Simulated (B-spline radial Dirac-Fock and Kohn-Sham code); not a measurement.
**Diagram lines of Lr⁵⁵⁺**

System: Lr⁵⁵⁺, configuration [Kr] 4d10 4f2.

Method: Dirac-Fock (average of configuration) total-energy differences with a finite nucleus, the Breit interaction including its frequency dependence, and self-energy and vacuum-polarisation corrections. Computed with a B-spline atomic structure program. A line energy is the difference of two single-hole energies; the list is a selection of electric-dipole transitions between resolved j subshells. Correlation energy is missing from these numbers.

```tsv
line	energy (eV)	wavelength (Å)
K-N3	151832.6	0.081658
K-N2	151313.5	0.081939
K-M3	147173.5	0.084244
K-M2	145533.8	0.085193
K-L3	130609.0	0.094928
K-L2	123862.6	0.10010
L1-N3	28958.0	0.42815
L1-N2	28438.9	0.43597
L2-N4	28288.2	0.43829
L2-N1	27243.2	0.45510
L1-M3	24299.0	0.51024
L2-M4	23981.0	0.51701
L1-M2	22659.3	0.54717
L3-N5	21638.0	0.57299
L3-N4	21541.8	0.57555
L2-M1	21224.9	0.58414
L3-N1	20496.8	0.60489
L3-M5	17539.5	0.70688
L3-M4	17234.6	0.71939
L3-M1	14478.5	0.85633
M3-N5	5073.5	2.4438
M5-N3	3684.0	3.3654
M4-N2	3469.9	3.5732
```
